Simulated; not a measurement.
Someone proposes this structure and relaxes it. BClH (intended: SMILES [BH]Cl), bond B1-H3 stretched by 1.4 A.

```xyz
3

B      0.1620     0.7125     0.0474
Cl     1.7193     0.1302     0.0193
H     -1.8813    -0.8427    -0.0668
```
Charge 0, spin multiplicity 2.

Task: Does this structure survive relaxation with PBE-D3(BJ)/def2-TZVP, unrestricted as run, and what comes out?

Result: After 10 energy evaluations the energy has fallen by 67.7 kcal/mol and the intended bonds are there. Against the start: Newly counted as bonds: B1–H3 (2.57 → 1.20 Å). The end point (Cs): minimum.

Final geometry:
Bond lengths (Å): B1–Cl2 1.718, B1–H3 1.201; angles (°): Cl2–B1–H3 123.3.

At the end point <S²> = 0.75. Bonds are judged by distance (1.2 times the sum of covalent radii, 1.32 for bridging hydrogen, 1.5 where pieces are held stiffly; atoms across a flat four-ring of two O, N, S or halogen bridges, and doubly bridged s-block atoms, are not joined).
